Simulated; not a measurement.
Two structures of CH8ClNSi, singlet, reached by relaxing down either side of one saddle point (PBE0-D4/def2-TZVP). Energies are electronic, without zero-point energy. Basis: def2-TZVPP and def2-QZVPP; cores frozen in the correlated methods. Extrapolation: Hartree–Fock as exp(−7.88 √X), correlation as X^−2.97. First:

Si1  (-1.330, 0.160, 1.007)
N2  (-0.654, -0.990, -0.041)
C3  (0.144, -0.663, -1.205)
H4  (-2.253, -0.537, 1.928)
H5  (-1.975, 1.218, 0.199)
Cl6  (0.035, 1.162, 2.209)
H7  (2.457, 1.597, 0.331)
H8  (3.010, 1.660, -0.167)
H9  (-0.477, -1.913, 0.326)
H10  (1.217, -0.612, -0.990)
H11  (-0.015, -1.394, -2.003)
H12  (-0.161, 0.312, -1.593)
(Å)

Second:

Si1  (-0.341, 0.800, 1.289)
N2  (0.780, -0.324, -0.353)
C3  (-0.097, -0.805, -1.415)
H4  (-1.011, -0.518, 1.390)
H5  (-0.694, 1.647, 0.126)
Cl6  (-1.394, 1.845, 2.815)
H7  (1.487, 0.302, -0.723)
H8  (1.036, 0.910, 1.825)
H9  (1.271, -1.095, 0.087)
H10  (0.430, -1.346, -2.205)
H11  (-0.851, -1.462, -0.980)
H12  (-0.616, 0.047, -1.857)
(Å)

Task: Which bonds change from the first to the second?

Result: CH₆ClNSi ([CH3][NH][SiH2][Cl]) + H₂ → SiH₃Cl ([SiH3][Cl]) + CH₅N ([CH3][NH2]); bonds formed: Si1–H8, N2–H7; bonds broken: Si1–N2, H7–H8.

Task: Give the saddle point's structure and its height above each. (Judge from chemistry; the value comes from the calculation.)

Result: Computed: 213.5 kJ/mol above the first and 197.6 kJ/mol above the second (CCSD(T) at an estimated basis limit (MP2 extrapolated from triple and quadruple zeta, plus CCSD(T) − MP2 in triple zeta)).
```xyz
12
angstrom
Si -0.5028 0.7325 0.9594
N 0.5283 -0.3844 -0.1107
C -0.0077 -0.8972 -1.3697
H -1.7425 -0.1147 0.9627
H -0.9158 1.9339 0.1979
Cl -0.2621 0.8314 3.0195
H 1.2166 0.6238 0.1380
H 1.1775 1.4543 0.8537
H 0.9484 -1.1207 0.4503
H 0.7407 -1.4941 -1.8924
H -0.8985 -1.5080 -1.2007
H -0.2823 -0.0570 -2.0080
```

T1 diagnostic: at most 0.011.

Labels in which every atom is bracketed show which atoms are joined, not bond orders.

For scale, one of the runs: CCSD(T)/def2-TZVPP, 258 basis functions (an equivalent command: `dft run in.yaml --threads 4`). The run took 120 s on 4 CPU threads (shared host), with 5.7 GiB of host memory at its peak.
